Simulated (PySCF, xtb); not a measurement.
Ga(H)2(Me)(PH3) (CH8GaP), SMILES P.[CH3][GaH2] (of its parts, which are bonded in the computed structure), neutral, multiplicity 1.

GFN2-xTB (xtb) at its own geometry gives an orbital gap of 4.19 eV and a dipole moment of 3.51 D.

Geometry: r2SCAN-D4/def2-SVP. The structure was generated by enumeration; whether it is a known compound was not checked.

**Question.** What does PBE/def2-TZVP in PySCF give? (An estimate is asked for; the answer gives what the named calculation found.)

**Answer.** gap 5.20 eV (levels -6.24 and -1.04 eV), dipole 3.54 D.
